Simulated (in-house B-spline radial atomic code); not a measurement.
# At⁷⁺: [Xe] 4f14 5d10

Level of theory: Dirac-Kohn-Sham B3LYP, spherical fractional occupations, Fermi nucleus of rms radius 5.53912 fm; calculated with a radial B-spline atomic code at the basis-set limit.

Z_r = [3n² - l(l+1)]/(2<r>); Z_e = n√(-2ε); the last column is Slater's effective charge. Values are occupation-weighted means over j. An effective charge above Z reflects the relativistic contraction of the inner shells.

```
shell  electrons   ε (eV)  <r> (bohr)    Z_r    Z_e  Slater
   1s          2   -95903     0.01529  98.09  83.96   84.70
   2s          2   -17477     0.06359  94.36  71.68   80.85
   2p          6   -15079     0.05816  85.96  66.58   80.85
   3s          2  -4344.3      0.1653  81.68  53.61   73.75
   3p          6  -3650.2      0.1672  74.77  49.14   73.75
   3d         10    -2886      0.1528  68.70  43.69   63.85
   4s          2  -1097.3      0.3631  66.10  35.92   57.25
   4p          6  -865.95      0.3864  59.53  31.91   57.25
   4d         10   -583.7      0.4062  51.70  26.20   45.85
   4f         14  -286.23      0.4176  43.11  18.35   34.45
   5s          2  -276.71      0.7891  47.52  22.55   27.35
   5p          6  -208.23      0.8866  41.17  19.56   27.35
   5d         10  -125.34       1.084  31.83  15.18   13.85
```

The least bound orbital is 5d5/2 at -123.7 eV, and it is also the most diffuse (<r> = 1.096 bohr).

Spin-orbit splittings of the orbital energies (j = l + 1/2 above j = l - 1/2 when positive): 2p 2601 eV, 3p 587.7 eV, 3d 123.4 eV, 4p 147.3 eV, 4d 27.53 eV, 4f 6.545 eV, 5p 30.4 eV, 5d 4.205 eV.

For the 1s electron the small component carries 10.6 % of the norm, the zero-frequency Breit interaction raises the level by 388.4 eV, self-energy by 256.1 eV, and vacuum polarisation lowers it by 57.22 eV.

The calculation behind this took 3.9 s of wall time on one thread (processor not recorded).
